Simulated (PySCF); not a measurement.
Order these species by their calculated properties.

All species are isolated and taken at one optimised geometry (atoms past krypton carry core potentials, spin–orbit coupling is left out). Electronic properties by PySCF.

The conformers computed, where there is a choice (atom-mapped SMILES and torsion angles):
- `[CH3:1][O:2][C@@H:3]([F:4])[C:5]([NH2:6])=[O:7]`: C1–O2–C3–F4 73°, O2–C3–C5–N6 -68°, H–N6–C5–C3 179°, H–N6–C5–C3 -1°
- `[CH3:1][CH2:2][C:3](=[O:4])[OH:5]`: C1–C2–C3–O4 1°, H–O5–C3–C2 180°
- `[CH3:1]/[CH:2]=[CH:3]\[PH+:4]1[CH:5]=[CH:6][CH2:7][CH:8]=[CH:9]1`: C2–C3–P4–C5 -118°
- `[CH2:1]=[CH:2][S:3](=[O:4])(=[O:5])[CH:6]=[CH2:7]`: C1–C2–S3–O4 135°, C2–S3–C6–C7 -112°
- `[O:1]=[C:2]([CH2:3][O:4][SiH3:5])[O:6][SiH3:7]`: O1–C2–C3–O4 172°, C2–C3–O4–Si5 177°, O1–C2–O6–Si7 -1°

The conformers of `O=S1(=O)C=CCC1` and `[SiH3]O[SiH]1OCCO1` aren't listed.

(1) Rank by HOMO–LUMO gap, lowest first (CAM-B3LYP/def2-SVPD at PBE0-D3(BJ)/def2-SVP geometries).
A. `O(C)[C@@H](F)C(N)=O`
B. `[SiH2]1P[SiH2]P[SiH2]P1`
C. `[NH2][Cd][NH2]`
D. `C#CC1(C#C)CCC1`
E. `CCC(=O)O`

(2) Rank by electronic spatial extent ⟨r²⟩ about the centre of nuclear charge, highest first (CAM-B3LYP/def2-SVPD at PBE0-D3(BJ)/def2-SVP geometries).
A. `C12C3C4C1C1C2C3C41`
B. `C#CC1(C#C)CCC1`
C. `O(C)[C@H](C(=O)N)F`
D. `C=CS(=O)(=O)C=C`
E. `[SiH2]1P[SiH2]P[SiH2]P1`
F. `CCC(=O)O`
G. `C/C=C\[PH+]1C=CCC=C1`

(3) Rank by vertical ionisation energy, highest first (ΔSCF CAM-B3LYP/def2-SVPD at PBE0-D3(BJ)/def2-SVP geometries).
A. `C/C=C\[PH+]1C=CCC=C1`
B. `C[CH2][Ti]([Cl])([Cl])[Cl]`
C. `C12C3C4C1C1C2C3C41`
D. `O=S1(=O)C=CCC1`
E. `[SiH3]OCC(=O)O[SiH3]`
F. `C=CS(=O)(=O)C=C`
G. `[NH2][Cd][NH2]`

(4) Rank by lowest triplet excitation (Tamm–Dancoff), highest first (TDA CAM-B3LYP/def2-SVPD at PBE0-D3(BJ)/def2-SVP geometries).
A. `[SiH3]O[SiH]1OCCO1`
B. `C12C3C4C1C1C2C3C41`
C. `C=CS(=O)(=O)C=C`
D. `C1=CS(=O)(=O)CC1`
E. `C[CH2][Ti]([Cl])([Cl])[Cl]`
F. `[NH2][Cd][NH2]`
G. `[SiH2]1P[SiH2]P[SiH2]P1`

(5) Rank by smallest rotational constant, highest first (PBE0-D3(BJ)/def2-SVP).
A. `[SiH2]1P[SiH2]P[SiH2]P1`
B. `CCC(=O)O`
C. `C1(C#C)(CCC1)C#C`
D. `CO[C@@H](F)C(N)=O`
E. `C/C=C\[PH+]1C=CCC=C1`

(6) By how much do the two ends of that ranking differ?

(7) Rank by dipole moment, highest first (CAM-B3LYP/def2-SVPD at PBE0-D3(BJ)/def2-SVP geometries).
A. `CCC(=O)O`
B. `C=CS(=O)(=O)C=C`
C. `[NH2][Cd][NH2]`
D. `C#CC1(C#C)CCC1`

(8) Give the two extremes of that set in atomic units.

## Answers

(1) C (8.35 eV), B (8.78 eV), D (10.17 eV), A (10.38 eV), E (10.79 eV).

(2) E (1867 bohr²), G (1698 bohr²), B (937 bohr²), D (838 bohr²), C (781 bohr²), A (589 bohr²), F (441 bohr²).

(3) A (13.89 eV), E (10.74 eV), F (10.54 eV), D (10.39 eV), B (10.22 eV), C (9.52 eV), G (9.02 eV).

(4) A (7.32 eV), B (6.96 eV), G (5.08 eV), F (4.39 eV), D (4.26 eV), C (4.14 eV), E (2.67 eV).

(5) B (2.898 GHz), D (1.666 GHz), C (1.390 GHz), E (0.700 GHz), A (0.621 GHz).

(6) By 2.277 GHz, between `CCC(=O)O` and `[SiH2]1P[SiH2]P[SiH2]P1`.

(7) B (4.76 D), A (1.70 D), C (1.49 D), D (0.94 D).

(8) `C#CC1(C#C)CCC1`: 0.37 au; `C=CS(=O)(=O)C=C`: 1.87 au.

Wall times: PBE0-D3(BJ)/def2-SVP geometry optimisation (5 runs, 11 to 21 atoms), 47 s to 7.5 min each; TDDFT CAM-B3LYP/def2-SVPD (12 runs, 7 to 21 atoms), 15 s to 17 min each. They ran on one thread of various AMD EPYC, Arm Neoverse and Intel Xeon processors (where recorded). The times give a sense of scale, and aren't a controlled comparison. Some hosts were shared with other jobs, which can slow a run.
